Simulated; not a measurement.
Two structures of CH7AlFN, closed shell, reached by relaxing down either side of one saddle point (PBE0-D4/def2-TZVP). Energies are electronic, without zero-point energy. Basis: def2-TZVPP and def2-QZVPP; cores frozen in the correlated methods. Extrapolation: Hartree–Fock as exp(−7.88 √X), correlation as X^−2.97. First:

Al1  (-0.802, 0.266, -0.253)
H2  (-1.428, 1.689, 0.122)
C3  (0.713, 0.137, -1.491)
F4  (-1.911, -0.999, -0.300)
H5  (0.664, 0.390, 1.928)
N6  (-0.003, -0.278, 1.556)
H7  (0.408, 0.384, -2.513)
H8  (1.519, 0.833, -1.233)
H9  (1.144, -0.869, -1.529)
H10  (-0.761, -0.371, 2.225)
H11  (0.457, -1.181, 1.487)
(Å)

Second:

```
11
angstrom
Al -0.4333 -0.4693 0.0097
H -1.2305 1.9514 0.3079
C 0.7189 -0.0055 -1.4770
F -2.0678 -0.6187 -0.2218
H -0.7411 1.8779 0.8726
N 0.1670 -0.8912 1.6138
H 0.2755 0.7812 -2.0933
H 1.6997 0.3415 -1.1413
H 0.8833 -0.8677 -2.1305
H -0.4104 -1.1827 2.3854
H 1.1387 -0.9168 1.8744
```

Task: Which bonds change from the first to the second?

Result: CH₄AlF ([CH3][AlH][F]) + NH₃ → CH₅AlFN ([CH3][Al]([NH2])[F]) + H₂; bonds formed: H2–H5; dative contacts that become bonds: Al1–N6; bonds broken: Al1–H2, H5–N6.

Task: Give the saddle point's structure and its height above each. (To be estimated.)

Result: Computed: 1.397 eV above the first and 0.970 eV above the second (CCSD(T) at an estimated basis limit (MP2 extrapolated from triple and quadruple zeta, plus CCSD(T) − MP2 in triple zeta)).
```csv
atom,x (Å),y (Å),z (Å)
Al1,-0.5984,-0.0832,-0.1452
H2,-0.8209,1.5197,0.6650
C3,0.6889,0.0397,-1.5876
F4,-2.1251,-0.6959,-0.3564
H5,-0.4194,0.8881,1.3486
N6,0.0112,-0.4130,1.6099
H7,0.2808,0.5815,-2.4454
H8,1.6010,0.5576,-1.2760
H9,0.9794,-0.9546,-1.9422
H10,-0.5803,-0.8894,2.2776
H11,0.9827,-0.5506,1.8516
```

T1 diagnostic: at most 0.012.

The step is the kind of exchange with an N–H group that builds nitride films in atomic layer and chemical vapour deposition.

Labels in which every atom is bracketed show which atoms are joined, not bond orders.

For scale, one of the runs: CCSD(T)/def2-TZVPP, 233 basis functions, launched by `dft run in.yaml --threads 4 --pin off --events-out ev --progress --plain --max-ram 9574MiB`. Time: 69 s of wall clock on 4 CPU threads of an Intel Xeon; the host was shared. Peak host memory: 4.2 GiB.
